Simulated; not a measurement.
The numbers below are computed, except where a source is named.
All-electron atom: the nobelium ion No89+ in [Ne] 3s2 3p1 (the NIST ground configuration). Code: a radial shooting solver on a logarithmic mesh with Libxc functionals. Model: scalar-relativistic Kohn-Sham, SCAN, spin-polarised, spherical densities, finite nucleus; open shells are filled with parallel spins first (spin-orbit coupling, left out, can overturn this in heavy ions); meta-GGA in the generalised Kohn-Sham scheme; Fermi nuclear charge, rms radius 5.9 fm (estimated from 0.836 A^(1/3) + 0.57 fm).

Unscreened Slater integrals over Kohn-Sham orbitals (hartree). They are taken over the spin-up orbitals.

| integral | value |
|---|---|
| F0(3p,3p) | 7.3811 |
| F2(3p,3p) | 3.6518 |
| F0(3p,3s) | 7.4735 |
| G1(3p,3s) | 4.8480 |
| F0(3p,2p) | 9.7833 |
| F2(3p,2p) | 2.5622 |
| G0(3p,2p) | 1.0510 |
| G2(3p,2p) | 1.1637 |
| F0(3p,2s) | 9.6555 |
| G1(3p,2s) | 0.85655 |
| F0(3s,3s) | 7.5899 |
| F0(3s,2p) | 9.8638 |
| G1(3s,2p) | 1.0832 |
| F0(3s,2s) | 9.8111 |
| G0(3s,2s) | 0.88621 |
| F0(2p,2p) | 19.730 |
| F2(2p,2p) | 9.2303 |
| F0(2p,2s) | 19.122 |
| G1(2p,2s) | 11.253 |
| F0(2s,2s) | 18.849 |

Derived for the open shells (J is the average intra-shell exchange parameter used in DFT+U). 3p: J = F2/5 = 0.7304 hartree.

Time and hardware: the run behind this needed 0.12 s of wall time on one thread of Intel Xeon 6975P-C. The host was shared with other jobs.
